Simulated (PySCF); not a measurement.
# Steps of a relaxation of [Pm(CN)2]+

[Pm(CN)2]+ (singlet in the valence; each metal's 4f electrons, 4 of them, lie in its core potential, out of spins and levels). PySCF 2.14.0, RKS PBE0, Pm lcecp-1-SVP with ECP50, C def2-SVP, N def2-SVP; non-relativistic Hamiltonian with scalar-relativistic core potentials where named; density fitting; no spin-orbit coupling. Origin of the start: template. Columns: position (Å) and force (eV/Å). Energies are counted from the last step; some of the 14 steps are shown. Forces carry noise of the integration grid, about 0.01 to 0.03 eV/Å.

Run from Python with OMP_NUM_THREADS=2. Where DIIS fails, smearing, a level shift and second-order steps follow.
It took 31 s on 2 threads of Arm Neoverse V2, with other jobs on the host, from the converged density of the start.

```xyz
5
step 0  E = 0.455 eV
Pm    0.0000    0.0000   -0.3375     0.00    0.00    1.08
C     2.2805    0.0000    0.6831    -1.47    0.00   -0.39
N     3.3485    0.0000    1.1610    -0.21    0.00   -0.15
C    -2.2805    0.0000    0.6831     1.47    0.00   -0.39
N    -3.3485    0.0000    1.1610     0.21    0.00   -0.15
```

```xyz
5
step 4  E = 0.007 eV
Pm    0.0000    0.0000   -0.5208     0.00    0.00    0.16
C     1.9592    0.0000    0.7310    -0.14    0.00   -0.09
N     3.0274    0.0000    1.2047    -0.02    0.00    0.01
C    -1.9592    0.0000    0.7310     0.14    0.00   -0.09
N    -3.0274    0.0000    1.2047     0.02    0.00    0.01
```

```xyz
5
step 9  E = 0.001 eV
Pm    0.0000    0.0000   -0.6021     0.00    0.00   -0.02
C     1.9008    0.0000    0.7069     0.18    0.00    0.07
N     2.9264    0.0000    1.2695    -0.15    0.00   -0.07
C    -1.9008    0.0000    0.7069    -0.18    0.00    0.07
N    -2.9264    0.0000    1.2695     0.15    0.00   -0.07
```

Task: Where does the relaxation end?

Result: It converges at step 13 in C2v:
```xyz
5
step 13  E = 0
Pm    0.0000    0.0000   -0.6179
C     1.9050    0.0000    0.6902
N     2.9054    0.0000    1.2940
C    -1.9050    0.0000    0.6902
N    -2.9054    0.0000    1.2940
```

Task: How did the contacts change?

Result: 
```csv
contact,start (Å),end (Å)
Pm1–C2 (CN),2.498,2.311
Pm1–C4 (CN),2.498,2.311
```


An lcecp potential fixes the number of 4f electrons, so in runs with it no electron can move into or out of that shell.
